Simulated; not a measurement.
The numbers below are computed, except where a source is named.
All-electron atom: the terbium ion Tb14+ in [Kr] 4d10 4f5.

Code: a radial shooting solver on a logarithmic mesh with Libxc functionals. Model: non-relativistic Kohn-Sham, PBE, spin-polarised, spherical densities, point nucleus; open shells are filled with parallel spins first (spin-orbit coupling, left out, can overturn this in heavy ions); relativity is left out, which matters for an element this heavy.

Energy parts (eV):
| part | energy |
|---|---|
| total | -303927.46 |
| kinetic | 303851.03 |
| electron-nucleus | -707045.77 |
| Hartree | 105689.45 |
| exchange-correlation | -6422.17 |

Orbitals (lengths in bohr, moments of r in powers of bohr; r(max) is where P^2 peaks):
orbital  occ.  eigenvalue (eV)   r(max)      <r^2>  <1/r>
1s up       1        -48910.17  0.01547  0.0007278  64.46
1s down     1        -48910.19  0.01547  0.0007278  64.46
2s up       1        -8049.530  0.08471    0.01155  15.00
2s down     1        -8049.436  0.08471    0.01155  15.00
2p up       3        -7678.258  0.06592   0.008588  15.02
2p down     3        -7678.214  0.06592   0.008587  15.02
3s up       1        -1998.791   0.2356    0.07450  5.669
3s down     1        -1995.378   0.2354    0.07435  5.677
3p up       3        -1832.785   0.2230    0.06965  5.610
3p down     3        -1829.685   0.2228    0.06949  5.617
3d up       5        -1523.334   0.1778    0.05549  5.511
3d down     5        -1521.110   0.1777    0.05532  5.518
4s up       1        -608.0614   0.5333     0.3620  2.462
4s down     1        -602.2714   0.5334     0.3626  2.458
4p up       3        -541.9929   0.5371     0.3773  2.377
4p down     3        -536.2313   0.5372     0.3782  2.372
4d up       5        -423.5002   0.5393     0.4112  2.199
4d down     5        -417.7681   0.5396     0.4130  2.193
4f up       5        -274.6888   0.5073     0.4857  1.877
4f down     0        -268.8892   0.5091     0.4930  1.868

The highest occupied level is 4f up at -274.69 eV. The density falls to 0.001 e/bohr^3 at r = 1.83 bohr.

Timing: the run behind this took 0.18 s (wall time) on one thread (processor not recorded).
